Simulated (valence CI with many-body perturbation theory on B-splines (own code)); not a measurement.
Values are calculated unless marked as measured or tabulated.
Hyperfine factors and g values of Mc CIII

Level of theory: configuration interaction combined with many-body perturbation theory (CI+MBPT): three valence electrons over a frozen Dirac-Fock core [Ne], radial functions for each j: 11 s, 11 p, 10 d, 8 f, 5 g, 2 h, with the one-electron correlation potential Σ1, the two-electron term Σ2, the three-electron term Σ3, Breit, model QED; selected CI, second order for the rest, scaled by the run's own slope (own B-spline code, finite nucleus).

No measured spectrum was set against this ion. As an estimate, large intervals hold to a few tenths of a per cent, small ones and those within an open d or f shell to about a per cent. The start configuration was taken from a lighter ion of the sequence.

A/g_I is the dipole constant over the nuclear g factor μ/I (μ in nuclear magnetons, uniformly magnetised nucleus), B/Q the quadrupole constant per barn. Both hold the static response of the core; the bare values leave it out. Large factors of s and p1/2 electrons are usually good to 5 to 10 %; those of open d and f shells near neutrality can be off by tens of per cent, and small factors of p3/2, d and f electrons come from cancelling terms and can be off by a factor of two or in sign, in half-filled shells by more. B is blank for J = 1/2, where it vanishes, and for nearly pure S terms. Energies count from the lowest level.

Levels are named by their leading jj configuration (3d3/2^4 stands for four electrons in 3d with j = 3/2), which in mixed levels can hold well under half, so a name can repeat and another be missing. Letters in brackets count levels of one name in rising energy.

| Level | E (× 10³ cm⁻¹) | g | A/g_I (MHz) | A/g_I bare | B/Q (MHz/b) | B/Q bare |
| --- | --- | --- | --- | --- | --- | --- |
| (3s^2 3p1/2) J=1/2 | 0.00 | 0.608 | 3.88e+07 | 3.82e+07 |  |  |
| (3s 3p1/2^2) J=1/2 | 2661.2 | 1.969 | 8.42e+07 | 8.27e+07 |  |  |
| (3s^2 3p3/2) J=3/2 | 28508 | 1.297 | 1080000 | 1070000 | 2510000 | 2490000 |
| (3s 3p1/2 3p3/2) J=3/2 [a] | 30674 | 1.563 | 1.35e+07 | 1.33e+07 | 2090000 | 2070000 |
| (3s 3p1/2 3p3/2) J=5/2 | 30940 | 1.292 | 2.52e+07 | 2.48e+07 | 2360000 | 2340000 |
| (3s 3p1/2 3p3/2) J=3/2 [b] | 31164 | 0.967 | 5020000 | 4970000 | 829000 | 825000 |
| (3s 3p1/2 3p3/2) J=1/2 | 31372 | 1.299 | -3.93e+07 | -3.86e+07 |  |  |
| (3s^2 3d3/2) J=3/2 | 31912 | 0.820 | 300000 | 336000 | 706000 | 709000 |
| (3s 3p1/2 3d3/2) J=3/2 [a] | 33603 | 0.604 | -4790000 | -4660000 | 640000 | 645000 |
| (3p1/2^2 3p3/2) J=3/2 | 33890 | 1.138 | 5780000 | 5700000 | 1720000 | 1700000 |
| (3s 3p1/2 3d3/2) J=5/2 | 33907 | 0.974 | 2.50e+07 | 2.46e+07 | 393000 | 402000 |
| (3s 3p1/2 3d3/2) J=1/2 | 34361 | 0.413 | -4.01e+07 | -3.94e+07 |  |  |
| (3s 3p1/2 3d3/2) J=3/2 [b] | 34560 | 1.225 | 1.73e+07 | 1.70e+07 | 761000 | 757000 |
| (3s^2 3d5/2) J=5/2 | 36694 | 1.166 | 268000 | 277000 | 451000 | 450000 |
| (3p1/2^2 3d3/2) J=3/2 | 36833 | 0.761 | 588000 | 604000 | 467000 | 476000 |
| (3s 3p1/2 3d5/2) J=5/2 [a] | 38907 | 1.332 | 6770000 | 6670000 | 422000 | 421000 |
| (3s 3p1/2 3d5/2) J=7/2 | 39138 | 1.200 | 1.78e+07 | 1.75e+07 | 302000 | 303000 |
| (3s 3p1/2 3d5/2) J=5/2 [b] | 39299 | 1.010 | 674000 | 697000 | 379000 | 378000 |
| (3s 3p1/2 3d5/2) J=3/2 | 39330 | 1.112 | -2.42e+07 | -2.38e+07 | 235000 | 235000 |
| (3p1/2^2 3d5/2) J=5/2 | 42083 | 1.167 | 181000 | 211000 | 389000 | 388000 |
| (3s 3p3/2^2) J=5/2 | 59350 | 1.423 | 1.78e+07 | 1.75e+07 | 163000 | 161000 |
| (3s 3p3/2^2) J=1/2 | 59893 | 1.935 | 8.45e+07 | 8.30e+07 |  |  |
| (3s 3p3/2^2) J=3/2 | 59987 | 1.168 | -1.56e+07 | -1.53e+07 | -134000 | -133000 |
| (3p1/2 3p3/2^2) J=5/2 | 62099 | 1.179 | 1.29e+07 | 1.27e+07 | 103000 | 102000 |
| (3p1/2 3p3/2^2) J=3/2 | 62238 | 1.413 | 679000 | 671000 | -147000 | -147000 |
| (3s 3p3/2 3d3/2) J=1/2 [a] | 62446 | 1.720 | 6.15e+07 | 6.05e+07 |  |  |
| (3s 3p3/2 3d3/2) J=3/2 [a] | 62476 | 1.210 | 819000 | 819000 | 150000 | 142000 |
| (3s 3p3/2 3d3/2) J=1/2 [b] | 62523 | 0.985 | 8260000 | 8160000 |  |  |
| (3s 3p3/2 3d3/2) J=7/2 | 62560 | 1.169 | 1.27e+07 | 1.26e+07 | 2980000 | 2960000 |
| (3s 3p3/2 3d3/2) J=5/2 [a] | 62605 | 1.108 | 2990000 | 2960000 | 1540000 | 1530000 |
| (3s 3p3/2 3d3/2) J=3/2 [b] | 63019 | 0.996 | 4690000 | 4630000 | -1230000 | -1210000 |
| (3s 3p3/2 3d3/2) J=5/2 [b] | 63148 | 0.987 | -873000 | -834000 | 1000000 | 1010000 |
| (3s 3p3/2 3d3/2) J=1/2 [c] | 63286 | 0.602 | 2.65e+07 | 2.61e+07 |  |  |
| (3p1/2 3p3/2 3d3/2) J=5/2 [a] | 64889 | 0.935 | 8770000 | 8650000 | -185000 | -180000 |
| (3p1/2 3p3/2 3d3/2) J=3/2 [a] | 65021 | 0.848 | 5480000 | 5410000 | -1400000 | -1390000 |
| (3p1/2 3p3/2 3d3/2) J=1/2 [a] | 65075 | 0.153 | 1.92e+07 | 1.90e+07 |  |  |
| (3p1/2 3p3/2 3d3/2) J=7/2 | 65134 | 0.975 | 6240000 | 6160000 | 2940000 | 2920000 |
| (3p1/2 3p3/2 3d3/2) J=3/2 [b] | 65465 | 0.883 | -8410000 | -8240000 | 167000 | 163000 |
| (3p1/2 3p3/2 3d3/2) J=5/2 [b] | 65490 | 1.075 | 436000 | 445000 | 1990000 | 1980000 |
| (3p1/2 3p3/2 3d3/2) J=1/2 [b] | 65555 | 1.696 | 2.47e+07 | 2.43e+07 |  |  |

The run behind this took 44 s on one thread of AMD EPYC 9R45 (Zen 5). The host was shared with other jobs, which can slow a run.
